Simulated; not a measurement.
Reactions of F$_{3}$HOSn, SMILES `[OH][Sn]([F])([F])[F]`.

Program: an electronic-structure code. Geometries: PBE0-D4/def2-TZVP. ΔE: electronic, gas phase. CCSD(T)/CBS adds triple-zeta CCSD(T) − MP2 to the extrapolated MP2 energy (def2 sets, frozen cores). This one scheme is used for every species. DFT in def2-TZVPP. Elements past krypton have def2 core potentials. For Br, Se, Sn outer-core shells are correlated without core-valence functions, which leaves a few kJ/mol of doubt a bond. Scalar relativity is left out up to krypton. Each species was taken in one conformer, which may not be the lowest.

```json
{"reaction": "`[OH][Sn]([F])([F])[F]` + `COCOC=O` → `C[O][Sn]([F])([F])[F]` + `O=COCO`", "B2PLYP (kJ/mol)": "4", "MP2/CBS(def2) (kJ/mol)": "4", "HF/CBS(def2) (kJ/mol)": "6", "CCSD(T)/CBS(def2) (kJ/mol)": "3"}
{"reaction": "`[OH][Sn]([F])([F])[F]` + `C#COC(C)O` → `[OH][Sn]([OH])([F])[F]` + `C#COC(C)F`", "B2PLYP (kJ/mol)": "24", "MP2/CBS(def2) (kJ/mol)": "26", "HF/CBS(def2) (kJ/mol)": "27", "CCSD(T)/CBS(def2) (kJ/mol)": "25"}
{"reaction": "`[OH][Sn]([F])([F])[F]` + `C=C` → `C=[CH][Sn]([F])([F])[F]` + H₂O", "B2PLYP (kJ/mol)": "13", "MP2/CBS(def2) (kJ/mol)": "4", "HF/CBS(def2) (kJ/mol)": "22", "CCSD(T)/CBS(def2) (kJ/mol)": "6"}
{"reaction": "`[OH][Sn]([F])([F])[F]` + `FC(F)(F)Br` → `[F][Sn]([F])([F])[Br]` + `OC(F)(F)F`", "B2PLYP (kJ/mol)": "-126", "MP2/CBS(def2) (kJ/mol)": "-124", "HF/CBS(def2) (kJ/mol)": "-162", "CCSD(T)/CBS(def2) (kJ/mol)": "-127"}
{"reaction": "`[OH][Sn]([F])([F])[F]` + H₂Se → `[F][Sn]([F])([F])[SeH]` + H₂O", "B2PLYP (kJ/mol)": "-65", "MP2/CBS(def2) (kJ/mol)": "-76", "HF/CBS(def2) (kJ/mol)": "-60", "CCSD(T)/CBS(def2) (kJ/mol)": "-71"}
```

Largest T1 diagnostic: 0.015, for `O=COCO`.

Wall-clock times of runs on species here (3 to 12 atoms): PBE0-D4/def2-TZVPP single point (15 runs), 0.2 to 6 s each; PBE0-D4/def2-TZVP relaxation (15 runs), 0.8 to 57 s each; PBE0-D4/def2-TZVP vibrational analysis (14 runs), 0.8 s to 6.3 min each; CCSD(T)/def2-TZVPP single point (15 runs), 0.3 s to 6.7 min each. They ran on 2 to 4 threads of various AMD EPYC, Arm Neoverse and Intel Xeon processors (where recorded). Some hosts were shared with other jobs. The program was a development build.
